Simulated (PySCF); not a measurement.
SMILES [SiH2](CO)C(=O)OC (GFN2-xTB optimised geometry):

```
15

C      2.976     1.493     3.069
O      2.561     0.709     1.953
C      1.314     0.878     1.521
O      0.534     1.651     2.035
Si     0.904    -0.228     0.000
C     -1.011    -0.228     0.000
O     -1.487     1.107     0.000
H      2.356     1.266     3.938
H      4.014     1.231     3.259
H      2.882     2.555     2.837
H      1.431     0.454    -1.181
H      1.487    -1.552     0.209
H     -1.420    -0.687    -0.902
H     -1.427    -0.779     0.856
H     -1.133     1.552     0.785
```

Method: PySCF with B3LYP/def2-TZVP.

What are the frontier orbital energies and the dipole moment?

HOMO-2 -8.91 eV, HOMO-1 -7.74 eV, HOMO -7.06 eV, LUMO -0.99 eV, LUMO+1 0.33 eV; dipole moment 3.06 D.

On the same geometry PBE/def2-TZVP (PySCF 2.14.0) gives HOMO-2 -7.60 eV, HOMO-1 -6.46 eV, HOMO -5.76 eV, LUMO -1.79 eV, LUMO+1 -0.22 eV; dipole moment 2.89 D.

Meta-Löwdin charges at B3LYP/def2-TZVP: C1 -0.13, O2 -0.32, C3 0.31, O4 -0.46, Si5 0.59, C6 -0.21, O7 -0.54, H8 0.12, H9 0.13, H10 0.12, H11 -0.09, H12 -0.10, H13 0.13, H14 0.10, H15 0.34.
